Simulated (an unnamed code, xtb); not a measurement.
Stretching the Be1–H2 bond in BeClH (SMILES [BeH][Cl]) (multiplicity 1 held, fragments rigid). Energies count from the point at 1.323 Å.
Geometry at that point (charge 0, multiplicity 1):
```xyz
3

Be     0.0000     0.0000    -1.3353
H      0.0000     0.0000    -2.6579
Cl     0.0000     0.0000     0.4705
```

R- and RO- levels are restricted; in cc, def2 and unpolarised 6-31G sets they are followed outwards from rest. U- levels take the lowest unrestricted solution at each point, which mixes spins at long bonds. Active spaces are followed from a long bond inwards. Levels need not reach the same state.

Cores are frozen in the correlated methods.

Run with the unnamed code (Gaussian orbitals); xtb for the GFN methods.  The GFN methods have no spin term and hold the electronic entropy of 300 K.

```csv
level,energy at R = 4.233 Å (kcal/mol)
GFN2-xTB,115.99
R-SCS-MP2/aug-cc-pV(D+d)Z,[?]
R-CCSD(T)/aug-cc-pV(D+d)Z,88.42
U-CCSD(T)/aug-cc-pV(D+d)Z,92.41
"CASSCF(2,2)/aug-cc-pV(D+d)Z",[?]
"SC-NEVPT2 on CASSCF(2,2)/aug-cc-pV(D+d)Z",87.35
"FIC-NEVPT4(SD) on CASSCF(2,2)/aug-cc-pV(D+d)Z",91.35
"FIC-MRCISD on CASSCF(2,2)/aug-cc-pV(D+d)Z",90.69
"FIC-MRCISD+Q on CASSCF(2,2)/aug-cc-pV(D+d)Z",92.10
```

At a bond this long, CCSD(T) on a closed-shell reference breaks down: the R-CCSD(T) value, which falls below U-CCSD(T) and FIC-MRCISD+Q, reflects a failure of the method and is not the bond's true energy.

### Question
Complete the blanks.

### Answer

- R-SCS-MP2/aug-cc-pV(D+d)Z, energy at R = 4.233 Å (kcal/mol): 120.26
- CASSCF(2,2)/aug-cc-pV(D+d)Z, energy at R = 4.233 Å (kcal/mol): 81.14

Doubts at one or more of the structures used: a restricted determinant that unrestricted orbitals would lower (R-SCS-MP2/aug-cc-pV(D+d)Z, R-CCSD(T)/aug-cc-pV(D+d)Z); other coupled-cluster roots lie near (R-CCSD(T)/aug-cc-pV(D+d)Z); T1 above 0.05 (R-CCSD(T)/aug-cc-pV(D+d)Z); a spin-contaminated determinant (U-CCSD(T)/aug-cc-pV(D+d)Z).

The unnamed code is a program for electronic structure.
